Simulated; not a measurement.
The numbers below are computed, except where a source is named.
Task: Mt, configuration [Rn] 5f14 6d7 7s2 (a chosen configuration; the ground configuration is not known). Level of theory: scalar-relativistic Kohn-Sham, LDA (Slater exchange, Perdew-Wang correlation), spin-unpolarised, spherical densities, point nucleus (a radial shooting solver on a logarithmic mesh with Libxc functionals). Some entries of the table are withheld. Estimate them.

| orbital | occ. | eigenvalue (hartree) | <r^2> (bohr^2) | <r> (bohr) |
|---|---|---|---|---|
| 1s | 2 | -6596.747 | 0.0001531 | 0.01026 |
| 2s | 2 | -1325.179 | 0.002238 | 0.04314 |
| 2p | 6 | -1008.508 | 0.002287 | 0.04308 |
| 3s | 2 | -352.0475 | 0.01454 | 0.1125 |
| 3p | 6 | -267.3917 | 0.01722 | 0.1217 |
| 3d | 10 | -214.2755 | 0.01465 | 0.1120 |
| 4s | 2 | -98.76059 | 0.06518 | 0.2402 |
| 4p | 6 | (1) | (2) | 0.2685 |
| 4d | 10 | -51.19162 | 0.08824 | 0.2772 |
| 4f | 14 | -31.97388 | 0.08046 | 0.2640 |
| 5s | 2 | -24.77484 | 0.2541 | 0.4767 |
| 5p | 6 | -15.74356 | (3) | 0.5508 |
| 5d | 10 | -8.48585 | 0.4430 | 0.6252 |
| 6s | 2 | -4.17208 | 1.103 | 0.9946 |
| 6p | 6 | -1.86824 | 1.778 | 1.259 |
| 5f | 14 | -1.83734 | 0.7056 | 0.7759 |
| 7s | 2 | (4) | 8.110 | 2.672 |
| 6d | 7 | -0.22336 | 4.685 | (5) |
| 7p | 0 | -0.04167 | (6) | 4.692 |

Result: 
(1) 4p eigenvalue (hartree): -71.40553
(2) 4p <r^2> (bohr^2): 0.08184
(3) 5p <r^2> (bohr^2): 0.3405
(4) 7s eigenvalue (hartree): -0.30980
(5) 6d <r> (bohr): 1.987
(6) 7p <r^2> (bohr^2): 26.07

The run behind this took 0.22 s (wall time) on one thread (processor not recorded).
